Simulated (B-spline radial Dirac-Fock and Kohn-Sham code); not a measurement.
# How the binding energies of U add up

System: neutral uranium, configuration [Rn] 5f2 6d2 7s2 (not the ground configuration); nuclear rms radius 5.8571 fm (A = 238).

Input file task.json (cfg lists n, l and occupation; rrms is the nuclear radius in fm):

```json
{"items": [{
  "Z": 92,
  "q": 0,
  "cfg": [[1, 0, 2], [2, 0, 2], [2, 1, 6], [3, 0, 2], [3, 1, 6], [3, 2, 10], [4, 0, 2], [4, 1, 6], [4, 2, 10], [4, 3, 14], [5, 0, 2], [5, 1, 6], [5, 2, 10], [5, 3, 2], [6, 0, 2], [6, 1, 6], [6, 2, 2], [7, 0, 2]],
  "A": 238,
  "rrms": 5.8571,
  "do": ["binding"]
}]}
```

Command: `python xray_run.py task.json out`

Level of theory: relaxed Dirac-Fock hole states (ΔSCF) with Breit and QED corrections and a finite nucleus; an atomic code on a B-spline grid. The model has no electron correlation. Energies are counted from the vacuum level.

All terms are in eV, carry their sign (relaxation lowers the binding energy) and add up to the binding energy; ⟨r⟩ is the mean radius of the orbital in the initial state.

```
subshell  −ε (Koopmans)  relaxation    Gaunt  retardation  self-energy  vacuum polarisation  binding energy  ⟨r⟩ (bohr)
       K       116444.5     -105.84  -531.10        51.31      -341.22                85.14        115602.7       0.014
      L1        21940.8      -63.86   -64.41         4.99       -55.72                13.39         21775.2       0.057
      L2        21130.9      -69.70  -108.79        10.42        -4.82                 1.55         20959.5       0.046
      L3        17299.5      -63.61   -68.96        16.41        -5.07                -0.41         17177.8       0.056
      M1         5627.0      -36.62   -12.63         0.96       -13.07                 3.13          5568.8       0.147
      M2         5259.5      -38.23   -21.45         1.68        -1.45                 0.40          5200.5       0.138
      M3         4367.7      -34.88   -13.09         3.30        -1.32                -0.13          4321.5       0.157
      M4         3787.9      -38.60    -9.52         0.92         0.86                -0.14          3741.4       0.135
      M5         3608.3      -37.50    -6.64         1.01         0.40                -0.14          3565.5       0.141
      N1         1483.2      -17.59    -2.82         0.21        -3.45                 0.83          1460.4       0.320
      N2         1316.5      -17.76    -4.93         0.36        -0.30                 0.10          1293.9       0.318
      N3         1081.0      -16.01    -2.67         0.78        -0.27                -0.05          1062.8       0.353
      N4          814.1      -16.28    -1.47         0.11         0.27                -0.05           796.7       0.351
      N5          770.5      -15.76    -0.79         0.14         0.16                -0.05           754.2       0.361
      N6          418.7      -16.56     0.18        -0.11         0.24                -0.04           402.4       0.351
      N7          407.5      -16.28     0.49        -0.10         0.20                -0.04           391.8       0.357
      O1          347.7       -7.80    -0.55         0.03        -0.82                 0.20           338.8       0.671
      O2          280.5       -7.55    -0.98         0.06        -0.03                 0.01           272.0       0.699
      O3          225.0       -6.75    -0.45         0.16        -0.02                -0.02           217.9       0.773
      O4          122.7       -6.05    -0.11         0.00         0.09                -0.02           116.6       0.867
      O5          114.3       -5.82     0.01         0.00         0.07                -0.02           108.5       0.894
    O6,7          12.74       -3.42     0.14        -0.02         0.05                -0.01            9.48       1.380
      P1          61.34       -2.69    -0.09         0.00        -0.16                 0.04           58.44       1.480
      P2          39.32       -2.43    -0.15         0.01         0.01                 0.00           36.76       1.639
      P3          29.16       -1.95    -0.05         0.02         0.01                -0.01           27.19       1.861
    P4,5           6.06       -0.76     0.01         0.00         0.02                 0.00            5.32       3.029
      Q1           5.91       -0.28    -0.01         0.00        -0.02                 0.00            5.61       4.157
```

For the deepest level, K (1s), the Breit terms make up -0.415 % of the binding energy, QED -0.222 % and orbital relaxation -0.092 %.

Spin-orbit splittings: 2p 3781.7 eV, 3p 879.0 eV, 3d 175.9 eV, 4p 231.2 eV, 4d 42.50 eV, 4f 10.67 eV, 5p 54.11 eV, 5d 8.13 eV.

Values without a named source are computed, but for edge energies of neutral atoms, which are taken from tables.
